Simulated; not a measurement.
Starting geometry of a relaxation: TeCl4 (intended: SMILES Cl[Te](Cl)(Cl)Cl), every atom displaced at random, sigma 0.10 A.

```xyz
5

Te    -0.0130    -0.0458     0.7054
Cl     1.2792    -1.4503    -0.6884
Cl     1.8979     1.3488     0.3314
Cl    -1.0416     1.5337    -0.8287
Cl    -2.1226    -1.3864     0.4803
```
Charge 0, spin multiplicity 1.

Question: Describe the outcome of relaxing it with B3LYP (VWN5)/def2-TZVP with def2 ECPs, restricted.

Answer: After 6 energy evaluations the energy has fallen by 31.93 kJ/mol and the intended bonds are there. The end point (C2v): minimum.

Final geometry:
```xyz
5

Te    -0.0113     0.0212     0.5827
Cl     1.0602    -1.4852    -0.8344
Cl     1.9946     1.4621     0.6024
Cl    -1.0254     1.4194    -0.9803
Cl    -2.0182    -1.4175     0.6296
```

Bonds are judged by distance (1.2 times the sum of covalent radii, 1.32 for bridging hydrogen, 1.5 where pieces are held stiffly; atoms across a flat four-ring of two O, N, S or halogen bridges, and doubly bridged s-block atoms, are not joined).
